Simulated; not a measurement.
Ideal-gas functions of `[SiH3][Se][GeH3]` at 400 K and 1 bar, from a frequency run at PBE0-D4/def2-TZVP.

Molar mass 185.7 g/mol, point group Cs (symmetry number 1), electronic degeneracy 1, moments of inertia 109.047, 315.781, 412.591 u Å². Harmonic wavenumbers (cm⁻¹, unscaled): 38, 78, 93, 289, 402, 530, 545, 596, 612, 813, 866, 877, 910, 929, 952, 2153, 2158, 2178, 2220, 2227, 2246.

Use S(trans) = R[1.5 ln M + 2.5 ln T − 1.1517]; rotational temperatures θ = 24.2544 K / I; S(rot) = R[ln(√π/σ · √(T³/θAθBθC)) + 1.5]; for each mode x = 1.438777 ν̃/T, S = R[x/(eˣ − 1) − ln(1 − e⁻ˣ)] and H = RT x/(eˣ − 1); 1 cm⁻¹ = 0.0119627 kJ/mol; R = 8.31446 J/(mol·K).

Q: By hand: the entropy, in J/(mol·K).

A: Translation 180.1. Rotation: θ = 0.2224, 0.0768, 0.0588 K, giving 120.7. Vibration, mode by mode: 24.87, 18.91, 17.46, 8.36, 5.94, 4.10, 3.93, 3.40, 3.25, 1.84, 1.58, 1.53, 1.39, 1.32, 1.23, 0.03, 0.03, 0.03, 0.03, 0.02, 0.02, in all 99.3. Electronic 0.0. Sum 400.1 J/(mol·K).

Q: By hand: H − E and G − E in kJ/mol, counted from the electronic energy.

A: Zero-point energy ½ × 21712 × 0.0119627 = 129.9; thermal vibration 19.0; translation, rotation and pV give 4 RT = 13.3. H − E = 162.2 kJ/mol, and G − E = 162.2 − 400 × 400.1/1000 = 2.2 kJ/mol.

Vibration gives 25 % of the entropy, 61.2 J/(mol·K) of it from the modes under 150 cm⁻¹: soft modes count most, and the harmonic formula is weakest for them.

Wall-clock times of runs on this molecule (9 atoms): PBE0-D4/def2-TZVP relaxation, 11 s; PBE0-D4/def2-TZVP vibrational analysis, 96 s. They ran on 4 threads of Intel Xeon Platinum 8581C. The hosts were shared, and the program was a development build.
